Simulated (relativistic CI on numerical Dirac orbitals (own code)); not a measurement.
**No20+: computed level list**

Method of calculation: Dirac-Coulomb-Breit CI, orbitals from a KLI potential per configuration, model QED (radiative potential, 1s self-energy scaled to tabulated hydrogen-like ionisation energies), unscaled Slater integrals (own radial code, finite nucleus).

CI space (outside the closed core [Xe] 4f14): 5d10 5f2 6s2, 5d10 5f3 6s, 5d10 5f 6s2 6p, 5d10 5f2 6s 6p, 5d10 5f 6s 6p2, 5d10 5f2 6s 6d, 5d10 5f 6s2 5g, 5d9 5f3 6s2, 5d10 5f 6s2 6d, 5d10 6s2 6p 6d, 5d10 5f3 6d, 5d10 6s2 6p2, 5d10 6s 6p3, 5d10 6s 6p2 6d, 5d10 6s2 6d2, 5d10 6s 6p 6d2, 5d10 6s 6d3. Double excitations out of closed p, d and f shells are left out; levels of such configurations are missing from the list, as are those of other unlisted configurations, and high levels can miss mixing partners.

The lowest level is 5d10 5f2 6s2 3H_4, with 83 % of that term; Hund's rules for 5d10 5f2 6s2 give 3H with J = 4, in agreement.

| No. | Configuration | Term | J | E (eV) | % | Landé g | Lifetime (s) |
| --- | --- | --- | --- | --- | --- | --- | --- |
| 1 | 5d10 5f2 6s2 | 3H | 4 | 0.0000 | 83 | 0.835 |  |
| 2 | 5d10 5f2 6s2 | 3F | 2 | 1.5103 | 78 | 0.745 | 5.25e+02 |
| 3 | 5d10 5f2 6s2 | 3H | 5 | 3.4759 | 100 | 1.031 | 2.06e-03 |
| 4 | 5d10 5f2 6s2 | 1G | 4 | 4.3175 | 46 | 1.070 | 5.65e-03 |
| 5 | 5d10 5f2 6s2 | 3F | 3 | 4.4201 | 100 | 1.082 | 3.60e-03 |
| 6 | 5d10 5f2 6s2 | 3P | 0 | 5.8687 | 84 |  | 7.11e-01 |
| 7 | 5d10 5f2 6s2 | 3H | 6 | 5.9355 | 76 | 1.126 | 7.46e-03 |
| 8 | 5d10 5f2 6s2 | 3P | 2 | 6.8613 | 43 | 1.153 | 2.49e-03 |
| 9 | 5d10 5f2 6s2 | 3P | 1 | 7.9942 | 100 | 1.499 | 7.11e-03 |
| 10 | 5d10 5f2 6s2 | 3F | 4 | 8.2281 | 59 | 1.140 | 1.44e-03 |
| 11 | 5d10 5f2 6s2 | 1I | 6 | 9.0004 | 76 | 1.037 | 1.81e-03 |
| 12 | 5d10 5f2 6s2 | 3P | 2 | 10.9168 | 55 | 1.261 | 1.33e-03 |
| 13 | 5d10 5f3 6s | 5I° | 4 | 14.9785 | 79 | 0.644 | 2.03e-06 |
| 14 | 5d10 5f 6s2 6p | 3G | 3 | 15.1311 | 72 | 0.827 | 1.78e-03 |
| 15 | 5d10 5f2 6s2 | 1S | 0 | 16.0704 | 83 |  | 4.22e-04 |
| 16 | 5d10 5f3 6s | 5I° | 5 | 16.1475 | 64 | 0.928 | 1.25e-06 |
| 17 | 5d10 5f 6s2 6p | 3F | 2 | 16.6535 | 48 | 0.873 | 1.03e-03 |
| 18 | 5d10 5f3 6s | 5F° | 1 | 17.9653 | 61 | 0.257 | 1.45e-07 |
| 19 | 5d10 5f3 6s | 5I° | 6 | 18.3979 | 85 | 1.071 | 3.42e-06 |
| 20 | 5d10 5f3 6s | 5F° | 2 | 18.4598 | 41 | 1.167 | 1.97e-07 |
| 21 | 5d10 5f3 6s | 5I° | 5 | 19.3408 | 31 | 0.979 | 6.15e-07 |
| 22 | 5d10 5f3 6s | 5G° | 2 | 19.5032 | 69 | 0.524 | 6.18e-06 |
| 23 | 5d10 5f 6s2 6p | 3D | 3 | 19.5623 | 51 | 1.191 | 9.91e-04 |
| 24 | 5d10 5f3 6s | 5F° | 3 | 20.0288 | 43 | 1.126 | 6.54e-07 |
| 25 | 5d10 5f 6s2 6p | 3G | 4 | 20.1646 | 43 | 1.088 | 5.08e-04 |
| 26 | 5d10 5f3 6s | 5I° | 7 | 20.1750 | 80 | 1.150 | 5.93e-06 |
| 27 | 5d10 5f3 6s | 3G° | 4 | 20.2930 | 32 | 0.991 | 5.16e-07 |
| 28 | 5d10 5f3 6s | 5S° | 2 | 20.3838 | 42 | 1.459 | 3.66e-07 |
| 29 | 5d10 5f3 6s | 5G° | 3 | 20.6298 | 46 | 1.019 | 4.55e-07 |
| 30 | 5d10 5f3 6s | 3I° | 5 | 20.9041 | 46 | 1.059 | 4.26e-07 |

Energies count from the lowest computed level; ° marks odd parity; lifetimes are radiative, by E1, M1, E2, M2, E3 decay to levels of this space only.

The mean weight of the leading LS term, summed over parents, in these 30 levels is 64 %, and that of the leading jj configuration (from the same eigenvectors) 86 %, so jj coupling describes them better and the LS labels are nominal.

At this charge transitions that keep the count of f electrons are usually good to a few per cent. Terms inside the open d or f shell come out 10 to 20 % too wide with unscaled integrals. Levels that differ in their count of f electrons can be misplaced by several ten thousand cm⁻¹, since the correlation energy of f electrons is missing or only estimated; rates across such gaps can be off by orders of magnitude.

LS names give the leading component of a level, which can be under half, so a name can repeat, a term be missing and a line seem to break the LS rules.

Timing: the run behind this took 2.4 s of wall time on one thread of Arm Neoverse V1. The host was shared, so the time is rough.
